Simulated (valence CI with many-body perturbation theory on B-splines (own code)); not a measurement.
Which ion has this spectrum?

A relativistic CI+MBPT calculation for an atom or ion with 6 electrons gives these levels (× 10³ cm⁻¹):

```
J  Parity       E     g
0    even    0.00      
1    even   49032  1.44
2    even   49146  1.09
2     odd   53131  1.43
1     odd   54233  1.10
2    even   98753  1.26
0    even   99559      
2     odd  101913  1.52
3     odd  102267  1.25
0     odd  103230      
1     odd  103498  1.28
2     odd  103511  1.01
1     odd  103574  1.23
2    even  107846  1.27
```

The energies are calculated, and their last digits are not significant.

Problem. Which is it?
A. Bk91+
B. Fm94+
C. Es93+
D. Lr97+

Solution. B. Fm94+, ground level (2s^2 2p1/2^2) J=0.

The calculation behind this took 3.1 min of wall time on one thread of Arm Neoverse V1. The host was shared with other jobs.
